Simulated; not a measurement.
System: ZnO2H2, net charge 0, singlet state. SMILES: [Zn]([OH])[OH]

Atoms: Zn1, O2, H3, O4, H5. Bonds: Zn1-O2, Zn1-O4, O2-H3, O4-H5.

Optimised bond lengths (Å) and angles (degrees) at several levels: B3LYP-D3(BJ)/def2-TZVP with the program; wB97X-V/def2-TZVP with the program; MP2/def2-TZVP with the program.

```
coordinate  B3LYP-D3(BJ)/def2-TZVP  wB97X-V/def2-TZVP  MP2/def2-TZVP
----------  ----------------------  -----------------  -------------
Zn1-O2                       1.776              1.766          1.761
O2-H3                        0.962              0.960          0.963
O2-Zn1-O4                    174.2              175.1          173.7
Zn1-O2-H3                    114.8              116.1          115.6
```
